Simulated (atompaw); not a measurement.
**Po PAW (atompaw): all-electron and pseudo phase curves**

* Element: Po
* Generator: atompaw 4.2.0.5
* Type: PAW
* Functional: PBE
* Relativity: scalar-relativistic
* Frozen core: [Xe] 4f14 5d10
* Valence charge: 6
* Reference configuration: 6s2 6p4
* Partial waves: 6s (bound): rc 2.35 bohr; 6s channel at 2.6 Ry: rc 2.35 bohr; 6p (bound): rc 2.35 bohr; 6p channel at 0.2 Ry: rc 2.35 bohr; 6d channel at 0.5 Ry: rc 2.35 bohr
* Local potential: bessel scheme, radius 1.70 bohr
* Core correction: smooth core density matched at 2.30 bohr
* Augmentation charge: besselshape compensation charge, radius 2.32 bohr; PAW radius 2.35 bohr; waves and projectors: custom polynom vanderbiltortho

The phase is arctan(r·u′/u) with u = r·R(r), unwrapped; energies in Ry, scanned from -3 to 5 Ry. A pole is an energy at which the radial function vanishes at the test radius. The pseudo phase is shifted by a multiple of π to meet the all-electron one at the reference energy, and phase errors are pseudo minus all-electron; the curves can meet again beyond the range given. Levels narrower than the energy grid can be missing from the lists of poles.

```tsv
channel	radius (bohr)	reference energy (Ry)	poles, all-electron	poles, pseudo	unbroken range about the reference energy with phases within 0.05 rad	phase error 1 Ry above the reference energy (rad)
s	2.36	-1.24	0.40	0.40, 3.78	below 3.7	-0.000
p	2.36	-0.41	2.53	2.39, 3.26	below 2.7	-0.000
d	2.36	0.50	-2.28	2.18	-1.2 to 1.0	-0.715
```

Phases in the d channel:

```tsv
E (Ry)	all-electron	pseudo
-3.00	1.190	-1.792
-2.52	-0.827	-1.806
-2.04	-1.688	-1.823
-1.56	-1.775	-1.844
-1.08	-1.828	-1.871
-0.60	-1.881	-1.907
-0.12	-1.947	-1.959
0.36	-2.044	-2.045
0.84	-2.210	-2.225
1.32	-2.542	-2.857
1.80	-3.206	-4.320
2.28	-3.897	-4.772
2.76	-4.251	-4.982
3.24	-4.425	-5.191
3.72	-4.524	-5.523
4.20	-4.589	-6.149
4.68	-4.636	-6.866
```

Cost: the atompaw run behind this needed 6.4 s (wall time) on one thread (processor not recorded).
